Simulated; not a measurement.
Total energies of C4H16N4Ti (`C[NH][Ti]([NH]C)([NH]C)[NH]C`).

```tsv
atom	x (Å)	y (Å)	z (Å)
C1	2.993	0.399	0.566
N2	1.661	0.875	0.283
Ti3	0.002	0.001	-0.003
N4	-0.392	-0.079	-1.857
C5	0.096	0.649	-3.002
N6	0.074	-1.777	0.653
C7	-0.400	-2.403	1.862
N8	-1.337	0.984	0.913
C9	-2.691	1.353	0.579
H10	3.380	0.776	1.521
H11	3.712	0.679	-0.216
H12	2.987	-0.691	0.628
H13	1.621	1.888	0.270
H14	-1.059	-0.795	-2.125
H15	0.566	-0.006	-3.748
H16	0.852	1.370	-2.684
H17	-0.699	1.211	-3.511
H18	0.502	-2.450	0.026
H19	0.415	-2.834	2.458
H20	-0.904	-1.661	2.485
H21	-1.124	-3.205	1.664
H22	-1.055	1.366	1.810
H23	-2.939	0.977	-0.415
H24	-3.424	0.933	1.281
H25	-2.838	2.441	0.561
```

Charge 0, multiplicity 1. Correlated methods include outer-core shells of Ti, which these sets cover unevenly. Scalar relativity is left out up to krypton. The structure was optimised at the PBE0-D4/def2-TZVP level. It is one conformer, not always the lowest. Basis def2-TZVPP.

RPA on PBE orbitals: Hartree–Fock energy of these orbitals -1227.05617 Eh, correlation -3.25444 Eh (frozen core).

```
functional  energy without D4 (Eh)  D4 term (kJ/mol)
    revPBE             -1230.57475            -171.8
      BLYP             -1230.65624            -125.0
    r2SCAN             -1230.53922             -17.5
    B97M-V             -1230.53973                 –
     B3LYP             -1230.81848             -93.4
   r2SCAN0             -1230.45022             -20.2
 CAM-B3LYP             -1230.61680             -52.8
   LC-ωPBE             -1230.35788                 –
   ωB97M-V             -1230.52631                 –
    B2PLYP             -1230.29271                 –
```

Give the same for LDA (SPW92), PBE, PBE0, r2SCANh, HSE06 (plane-wave form), BHLYP, ωB97X-V, PBE-QIDH. (An estimate is asked.)

The calculation gave: 
```csv
functional,energy without D4 (Eh),D4 term (kJ/mol)
LDA (SPW92),-1225.44556,–
PBE,-1230.08204,-59.6
PBE0,-1230.12109,-51.7
r2SCANh,-1230.50213,-18.5
HSE06 (plane-wave form),-1230.09138,-48.4
BHLYP,-1230.49191,-71.6
ωB97X-V,-1230.53519,–
PBE-QIDH,-1229.95546,–
```

B3LYP takes the VWN-RPA correlation (the form of Gaussian; ORCA's B3LYP/G). HSE06 is the plane-wave form, built on full-range PBE exchange. The double hybrids freeze the cores in their second-order part.

LC-ωPBE has ω = 0.4 bohr⁻¹.

Wall-clock times of runs on this molecule (25 atoms): PBE0-D4/def2-TZVPP single point, 2.2 s; B97M-V/def2-TZVPP single point, 4 s; LC-wPBE/def2-TZVPP single point, 4.6 s; wB97X-V/def2-TZVPP single point, 5.5 s; wB97M-V/def2-TZVPP single point, 6 s; PBE0-D4/def2-TZVP relaxation, 13 s. They ran on one NVIDIA H100 GPU, with 4 threads of AMD EPYC 7R13. The hosts and some GPUs were shared with other jobs. The program was a development build.
